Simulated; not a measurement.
Molecule: BeCl₂, net charge 0, triplet state. 
Coordinates optimised at B3LYP-D3(BJ)/def2-TZVP:
```xyz
3

Be     0.8016     0.4652     0.9512
Cl     0.8570     0.1587    -1.0180
Cl    -1.0456    -0.2682     0.7942
```
Charge 0, spin multiplicity 3.

Basis-set convergence of Hartree-Fock and CCSD(T) correlation energies (hartree) with the program. Frozen core in correlated methods unless marked; unrestricted references for open shells; no spin-orbit coupling. No relativistic terms.

```csv
basis,functions,E(HF),"E(corr, CCSD(T))"
def2-SVP,45,-933.30934,-0.31311
def2-TZVPP,103,-933.64353,-0.45208
def2-QZVPP,176,-933.67385,-0.49743
```

Extrapolate the correlation energy of the two largest sets (X = 3 and 4) as X^-3.

E(corr) = (64·(-0.49743) - 27·(-0.45208))/37 = -0.5305 Eh, an estimate of the basis-set limit. The largest set recovers 93.8 % of it.
